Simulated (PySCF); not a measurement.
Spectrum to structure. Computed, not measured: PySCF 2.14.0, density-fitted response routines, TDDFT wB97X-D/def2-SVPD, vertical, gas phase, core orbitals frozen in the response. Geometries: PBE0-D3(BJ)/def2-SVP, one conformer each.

```json
{"state": "S1", "λ (nm)": "183.8", "f": "0.0001"}
{"state": "S2", "λ (nm)": "177.3", "f": "0.0000"}
{"state": "S3", "λ (nm)": "165.5", "f": "0.0000"}
{"state": "S4", "λ (nm)": "161.1", "f": "0.0038"}
{"state": "S5", "λ (nm)": "156.0", "f": "0.0000"}
{"state": "S6", "λ (nm)": "153.5", "f": "0.0000"}
{"state": "S7", "λ (nm)": "152.7", "f": "0.017"}
{"state": "S8", "λ (nm)": "152.4", "f": "0.0027"}
{"state": "S9", "λ (nm)": "152.1", "f": "0.014"}
{"state": "S10", "λ (nm)": "149.2", "f": "0.019"}
```

Problem. Which candidate is it? All have the formula C7H8.
A. `Cc1ccccc1`
B. `C#CC(=C)CC=C`
C. `C1[C@H]2[C@@H]3[C@H]2[C@@H]2[C@H]1[C@H]32`

Solution. C. Its S1, at 6.75 eV, is the highest among the candidates; the nearest of the others has S1 at 5.56 eV. S1 is HOMO→LUMO (93%). Löwdin shares by element: HOMO carbon 75% or more (atoms not listed hold the other 25%); LUMO carbon 31% or more (atoms not listed hold the other 69%). At the same level the other candidates give, for their lowest levels:
- `Cc1ccccc1`: 229 nm (f 0.002); 203 nm (f 0.018); 177 nm (f 0.503); 176 nm (f 0.740); 171 nm (f 0.002); T1 4.16 eV; HOMO -8.72, LUMO 1.49 eV
- `C#CC(=C)CC=C`: 223 nm (f 0.001); 218 nm (f 0.235); 197 nm (f 0.000); 191 nm (f 0.038); 176 nm (f 0.021); T1 3.54 eV; HOMO -8.85, LUMO 0.82 eV
Triplets come from the Tamm–Dancoff approximation.

Run times: 3 timed runs behind this (TDDFT wB97X-D/def2-SVPD; inputs of 15 atoms) needed 48 s to 3.3 min of wall time each, on one thread of Arm Neoverse V1 (where recorded). Some hosts were shared, so the times are rough.
